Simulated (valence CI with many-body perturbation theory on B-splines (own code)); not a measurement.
The numbers below are computed, except where a source is named.
# Ac LXXVII: what the settings do

Level of theory: valence CI with perturbative core correlation (CI+MBPT): three valence electrons over a frozen Dirac-Fock core [Ne], radial functions for each j: 6 s, 6 p, 5 d, 3 f, 1 g, with the one-electron correlation potential Σ1, the two-electron term Σ2, the three-electron term Σ3, Breit, model QED; selected CI, second order for the rest, scaled by the run's own slope (own B-spline code, finite nucleus).

No measured spectrum was set against this ion. As an estimate, large intervals hold to a few tenths of a per cent, small ones and those within an open d or f shell to about a per cent.

The reference run has the lowest level (3s^2 3p1/2) J=1/2 and an ionisation energy of 10665.7 eV. Its largest variational space holds 2820 state functions.

Levels are named by their leading jj configuration (3d3/2^4 stands for four electrons in 3d with j = 3/2), which in mixed levels can hold well under half, so a name can repeat and another be missing. Letters in brackets count levels of one name in rising energy.

Changed runs:
A. scale of Σ1 1 → 0.9
B. scale of Σ2 1 → 0.8; Davidson tolerance 2e-05 → 0.001
C. three-electron term on → off; orbitals per symmetry with explicit Σ2 and valence Breit (the others get mean screening factors) 5 → 7
D. scale of Σ1 1 → 3 (bad on purpose)

Excitation energies of the reference run in cm⁻¹, and shifts in cm⁻¹:

| Level | Reference | A | B | C | D |
| --- | --- | --- | --- | --- | --- |
| (3s 3p1/2^2) J=1/2 | 1847720 | +272 | +176 | -132 | -5435 |
| (3s^2 3p3/2) J=3/2 | 7203530 | -260 | -246 | +11 | +5206 |
| (3s 3p1/2 3p3/2) J=3/2 [a] | 8725040 | +10 | -592 | -275 | -192 |
| (3s 3p1/2 3p3/2) J=5/2 | 8917180 | +7.7 | -291 | -159 | -156 |
| (3s 3p1/2 3p3/2) J=3/2 [b] | 9100090 | +5.5 | -32 | -107 | -111 |
| (3s 3p1/2 3p3/2) J=1/2 | 9228180 | +8.4 | +597 | -13 | -170 |
| (3s^2 3d3/2) J=3/2 | 9624970 | -5.7 | +1055 | +419 | +115 |
| (3s 3p1/2 3d3/2) J=3/2 [a] | 10841700 | +264 | -239 | -132 | -5282 |
| (3p1/2^2 3p3/2) J=3/2 | 11000100 | +268 | +373 | -126 | -5366 |
| (3s^2 3d5/2) J=5/2 | 11052800 | -214 | +525 | +405 | +4278 |
| (3s 3p1/2 3d3/2) J=5/2 | 11061900 | +261 | +95 | +101 | -5218 |
| (3s 3p1/2 3d3/2) J=1/2 | 11345400 | +260 | +843 | +310 | -5206 |
| Ionisation energy (eV) | 10665.7 | -0.13 | -0.0062 | +0.092 | +2.7 |

Run times: 5 timed runs behind this needed 7.6 to 9.7 s of wall time each (median 8.2 s), on one thread of Arm Neoverse V2. The hosts were shared with other jobs.
